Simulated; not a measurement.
Isolated molecules relaxed with PBE0-D4/def2-TZVP; ΔE leaves out vibrations. CBS: MP2 limit from def2 TZ/QZ plus the TZ coupled-cluster correction, frozen cores. Functionals use def2-TZVPP. For Br outer-core shells are correlated without core-valence functions, which leaves a few kJ/mol of doubt a bond. Scalar relativity is left out up to krypton. One conformer a species, not always the lowest. Close contacts that the SMILES don't draw, and that count in the energies: Br···Al 2.67 Å in `[CH3][AlH][SiH2]Br`.

Consider the redistribution: `[CH3][AlH][SiH2]Br` + `CCBN[SiH3]` → `CC[BH][AlH][CH3]` + `[SiH3]N[SiH2]Br`.

```csv
level,ΔE (eV)
B2PLYP,1.21
PBE0,1.33
```

What does CCSD(T)/CBS give? (An estimate is asked.)

The program gave: +1.20 eV. The listed levels differ from it by 0.01, 0.13 eV.

Largest T1 diagnostic among the species: 0.011.

In def2-TZVPP, CCSD(T) changes the Hartree–Fock value by +0.26 eV (the triples alone add +0.05 eV) and MP2 changes it by +0.24 eV. From PBE to PBE0 (25 % exact exchange), in def2-TZVPP and without D4, ΔE moves by −0.06 eV.

CCSD(T)/CBS has its own doubt, a few kJ/mol and more with outer-core shells, so smaller differences from it don't rank the levels.

Wall times of runs on species here (10 to 15 atoms): PBE0-D4/def2-TZVPP single point (4 runs), 2.6 to 6 s each; CCSD(T)/def2-TZVPP single point (4 runs), 87 s to 19 min each. They ran on 4 threads of various Arm Neoverse and Intel Xeon processors. The hosts were shared with other jobs. The program was a development build.
